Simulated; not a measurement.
Consider the isomerisation: `C1[CH2][SnH2][SiH2]1` → `C=C[SiH2][SnH3]`.

Isolated molecules relaxed with PBE0-D4/def2-TZVP; ΔE leaves out vibrations. CCSD(T)/CBS adds triple-zeta CCSD(T) − MP2 to the extrapolated MP2 energy (def2 sets, frozen cores). DFT in def2-TZVPP. B3LYP here is the variant with VWN-RPA as its local correlation; programs differ in this. def2 core potentials past Kr. For Sn outer-core shells are correlated without core-valence functions, which leaves a few kJ/mol of doubt a bond. Each species was taken in one conformer, which may not be the lowest.

```json
{"level": "PBE-D4", "ΔE (kJ/mol)": "31.6", "difference from CCSD(T)/CBS": "3.4"}
{"level": "PBE0-D4", "ΔE (kJ/mol)": "35.2", "difference from CCSD(T)/CBS": "7.0"}
{"level": "B3LYP-D4", "ΔE (kJ/mol)": "11.2", "difference from CCSD(T)/CBS": "-17.0"}
{"level": "ωB97M-V", "ΔE (kJ/mol)": "24.6", "difference from CCSD(T)/CBS": "-3.6"}
{"level": "PBE0", "ΔE (kJ/mol)": "33.1", "difference from CCSD(T)/CBS": "4.9"}
{"level": "B3LYP", "ΔE (kJ/mol)": "6.5", "difference from CCSD(T)/CBS": "-21.7"}
{"level": "MP2/def2-QZVPP", "ΔE (kJ/mol)": "40.6", "difference from CCSD(T)/CBS": "12.4"}
{"level": "SCS-MP2/def2-QZVPP", "ΔE (kJ/mol)": "27.5", "difference from CCSD(T)/CBS": "-0.7"}
{"level": "MP2/CBS(def2)", "ΔE (kJ/mol)": "43.0", "difference from CCSD(T)/CBS": "14.8"}
{"level": "CCSD/CBS(def2)", "ΔE (kJ/mol)": "25.0", "difference from CCSD(T)/CBS": "-3.2"}
{"level": "CCSD(T)/CBS", "ΔE (kJ/mol)": "28.2", "difference from CCSD(T)/CBS": "0"}
```

Largest T1 diagnostic among the species: 0.013.

In def2-TZVPP, CCSD(T) changes the Hartree–Fock value by +37.8 kJ/mol (the triples alone add +3.2 kJ/mol) and MP2 changes it by +52.6 kJ/mol. The D4 term adds +4.8 kJ/mol with B3LYP and +2.1 kJ/mol with PBE0; it sums over pairs of atoms, weighted by their polarisabilities, and B3LYP, whose exchange is more repulsive, gets the larger term.

CCSD(T)/CBS has its own doubt, a few kJ/mol and more with outer-core shells, so smaller differences from it don't rank the levels.

Wall times of runs on species here (12 atoms): PBE-D4/def2-TZVPP single point (2 runs), 1.9 to 3 s each; PBE0-D4/def2-TZVPP single point (2 runs), 2.3 to 3.5 s each; B3LYP-D4/def2-TZVPP single point (2 runs), 3.6 to 5.5 s each; MP2/def2-QZVPP single point (2 runs), 17 to 31 s each; PBE0-D4/def2-TZVP relaxation (2 runs), 23 to 25 s each; CCSD(T)/def2-TZVPP single point (2 runs), 64 s to 4.1 min each. They ran on 4 threads of Arm Neoverse V1 or Intel Xeon 6975P-C. The hosts were shared, so the times are rough. The program was a development build.
